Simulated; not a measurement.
```xyz
19

C    -1.3073   -3.4515   -0.0888
O    -1.9337   -2.2762   -0.5421
In   -1.0713   -0.5062   -0.4029
O    -2.0806    1.0550   -1.0750
O     0.7324   -0.3655    0.3881
C     1.3643    0.8955    0.4841
C     0.5860    1.8379    1.3831
C     1.6071    1.4981   -0.8871
H    -0.3499   -3.6437   -0.5897
H    -1.1213   -3.4416    0.9928
H    -1.9707   -4.2957   -0.3045
H    -2.9388    0.8009   -1.4249
H     2.3376    0.6913    0.9524
H     0.4096    1.3760    2.3567
H    -0.3814    2.0879    0.9292
H     1.1252    2.7757    1.5396
H     2.1868    2.4223   -0.8196
H     2.1526    0.7954   -1.5203
H     0.6534    1.7443   -1.3710
```

Charge 0, multiplicity 1. In takes the def2 core potential.

(1) List the r2SCAN/def2-TZVPP orbital energies in eV. (Best estimate.)

Answers

(1) Computed: Occupied: -515.48, -515.42, -515.35, -274.43, -273.98, -272.78, -272.78, -125.61, -82.38, -82.06, -82.05, -25.92, -25.70, -25.37, -20.25, -19.65, -19.55, -19.53, -19.37, -19.10, -17.96, -16.80, -14.86, -12.20, -11.99, -11.41, -11.19, -10.91, -10.85, -10.58, -9.85, -9.83, -8.98, -8.90, -8.35, -7.50, -7.08, -6.64, -6.58, -6.34. Lowest empty: -2.36, -0.91, 0.54, 1.04, 1.68, 2.08, 2.36, 2.50.
